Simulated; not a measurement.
Consider the redistribution: `CC[SiH]` + `O[SiH2]PO` → `O[SiH]` + `CC[SiH2]PO`.

Program: an electronic-structure code. Geometries: PBE0-D4/def2-TZVP. ΔE: electronic, gas phase. CBS: MP2 limit from def2 TZ/QZ plus the TZ coupled-cluster correction, frozen cores. This one scheme is used for every species. Functionals use def2-TZVPP. B3LYP here is the variant with VWN-RPA as its local correlation; programs differ in this. Each species was taken in one conformer, which may not be the lowest.

`CC[SiH]`:

```xyz
9

C    -0.621   -0.104    0.730
C    -0.018   -0.272   -0.658
Si    1.274    0.943   -1.312
H    -1.250   -0.953    1.011
H    -1.245    0.791    0.782
H     0.161    0.003    1.485
H    -0.790   -0.450   -1.415
H     0.607   -1.191   -0.688
H     1.882    1.233    0.064
```

`O[SiH2]PO`:

Cartesian coordinates in Å:
```
O -0.354 -1.618 0.623
Si -1.085 -0.164 0.376
P 0.291 1.152 -0.849
O 1.684 0.543 -0.133
H 0.603 -1.571 0.699
H -1.353 0.530 1.666
H -2.366 -0.391 -0.338
H 0.237 0.283 -1.980
H 2.343 1.237 -0.064
```

`O[SiH]`:

Cartesian coordinates in Å:
```
O -0.746 -0.191 -0.106
Si 0.857 -0.081 0.303
H -1.186 -0.973 0.236
H 1.076 1.245 -0.433
```

`CC[SiH2]PO`:

```xyz
14

C    -1.548    0.757    0.238
C    -0.918   -0.143   -0.818
Si    0.934    0.085   -1.023
P     2.077   -0.264    0.898
O     1.170   -1.543    1.480
H    -2.631    0.617    0.286
H    -1.145    0.541    1.230
H    -1.363    1.815    0.030
H    -1.091   -1.196   -0.575
H    -1.379    0.026   -1.798
H     1.457   -0.852   -2.056
H     1.276    1.479   -1.433
H     1.419    0.812    1.568
H     1.742   -2.134    1.974
```

Task: Is it downhill or uphill in electronic energy at CCSD(T)/CBS, and by how much? (Best estimate.)

Result: the program gave: Downhill: ΔE = -53.6 kJ/mol.

Task: What do these levels give: PBE0-D4, B3LYP-D4, ωB97X-V, r2SCAN, PBE0, B3LYP, HF/def2-TZVPP, MP2/def2-TZVPP, CCSD(T)/def2-TZVPP, HF/def2-QZVPP, MP2/def2-QZVPP, MP2/CBS(def2)? (An estimate is asked.)

Result: Computed: PBE0-D4 -54.7, B3LYP-D4 -55.1, ωB97X-V -55.1, r2SCAN -53.6, PBE0 -52.3, B3LYP -52.0, HF/def2-TZVPP -43.8, MP2/def2-TZVPP -56.5, CCSD(T)/def2-TZVPP -54.6, HF/def2-QZVPP -44.0, MP2/def2-QZVPP -56.0, MP2/CBS(def2) -55.5 kJ/mol.

Largest T1 diagnostic among the species: 0.016.

The D4 term adds −3.1 kJ/mol with B3LYP and −2.3 kJ/mol with PBE0; it sums over pairs of atoms, weighted by their polarisabilities, and B3LYP, whose exchange is more repulsive, gets the larger term. From PBE to PBE0 (25 % exact exchange), in def2-TZVPP and without D4, ΔE moves by +3.2 kJ/mol.

Wall times of runs on species here (4 to 14 atoms): PBE0-D4/def2-TZVPP single point (4 runs), 0.3 to 4 s each on 2 to 4 threads; B3LYP-D4/def2-TZVPP single point (4 runs), 0.4 to 6 s each on 2 to 4 threads; CCSD(T)/def2-QZVPP single point, 8.5 s on 4 threads; MP2/def2-QZVPP single point (3 runs), 11 to 29 s each on 2 to 4 threads; PBE0-D4/def2-TZVP vibrational analysis (3 runs), 6 s to 2.2 min each on 2 to 4 threads; CCSD(T)/def2-TZVPP single point (4 runs), 1 s to 11 min each on 2 to 4 threads. They ran on Arm Neoverse V1 or Arm Neoverse V2 (where recorded). Some hosts were shared, so the times are rough. The program was a development build.
